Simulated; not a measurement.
`O/C=N/[SiH2]Cl` + `BBr` → `Cl[SiH2]Br` + `BN=CO`  (redistribution)

Calculated with an electronic-structure code (gas phase, PBE0-D4/def2-TZVP geometries, no zero-point term in ΔE). CCSD(T)/CBS is the MP2 limit (def2-TZVPP, def2-QZVPP) plus CCSD(T) − MP2 in def2-TZVPP, frozen cores. Functionals use def2-TZVPP. For Br outer-core shells are correlated without core-valence functions, which leaves a few kJ/mol of doubt a bond. Scalar relativity is left out up to krypton. Each species was taken in one conformer, which may not be the lowest.

`O/C=N/[SiH2]Cl`:

Z-matrix (Å, degrees):
```
Si
Cl 1 2.069
N 1 1.707 2 112.5
H 1 1.478 2 107.2 3 -120.2
H 1 1.478 2 107.2 3 120.2
C 3 1.256 1 128.3 2 -0.0
O 6 1.331 3 123.3 1 -180.0
H 6 1.094 3 126.4 1 -0.0
H 7 0.969 6 107.1 3 0.0
```

`BBr`:

```xyz
4

B    -0.125    0.125   -0.083
Br    1.082   -1.088    0.721
H     0.221    0.674   -1.079
H    -1.179    0.288    0.441
```

`Cl[SiH2]Br`:

```xyz
5

Cl    1.031    1.672    0.246
Si   -0.034   -0.022   -0.154
Br   -0.443   -1.133    1.707
H     0.771   -0.883   -1.043
H    -1.325    0.367   -0.756
```

`BN=CO`:

```xyz
8

B    -0.449   -0.514    1.389
N     0.129   -0.143    0.213
C     0.688    0.178   -0.843
O     0.112    0.845   -1.857
H    -0.408    0.236    2.323
H    -0.995   -1.579    1.462
H     1.729   -0.050   -1.073
H    -0.806    1.027   -1.614
```

```json
{"level": "PBE0", "ΔE (kJ/mol)": "-56.9"}
{"level": "HF/def2-TZVPP", "ΔE (kJ/mol)": "-33.8"}
```

Question: What does CCSD(T)/CBS give? (Best estimate.)

Answer: The calculation gave: -44.0 kJ/mol. The listed levels differ from it by -12.9, 10.2 kJ/mol.

Largest T1 diagnostic among the species: 0.015.

In def2-TZVPP, CCSD(T) changes the Hartree–Fock value by −6.5 kJ/mol (the triples alone add −0.4 kJ/mol) and MP2 changes it by −6.6 kJ/mol. From PBE to PBE0 (25 % exact exchange), in def2-TZVPP and without D4, ΔE moves by +6.0 kJ/mol.

CCSD(T)/CBS has its own doubt, a few kJ/mol and more with outer-core shells, so smaller differences from it don't rank the levels.

Wall-clock times of runs on species here (4 to 9 atoms): PBE0-D4/def2-TZVPP single point (4 runs), 1.4 to 3.5 s each on 2 to 4 threads; MP2/def2-QZVPP single point (3 runs), 11 to 22 s each on 2 to 4 threads; PBE0-D4/def2-TZVP relaxation (4 runs), 7 to 36 s each on 2 to 4 threads; CCSD(T)/def2-TZVPP single point (4 runs), 4.1 to 69 s each on 2 to 4 threads; PBE0-D4/def2-TZVP vibrational analysis (3 runs), 18 s to 2 min each on 2 threads; CCSD(T)/def2-QZVPP single point, 42 s on 2 threads. They ran on Arm Neoverse N1 or Intel Xeon Platinum 8375C (where recorded). Some hosts were shared, so the times are rough. The program was a development build.
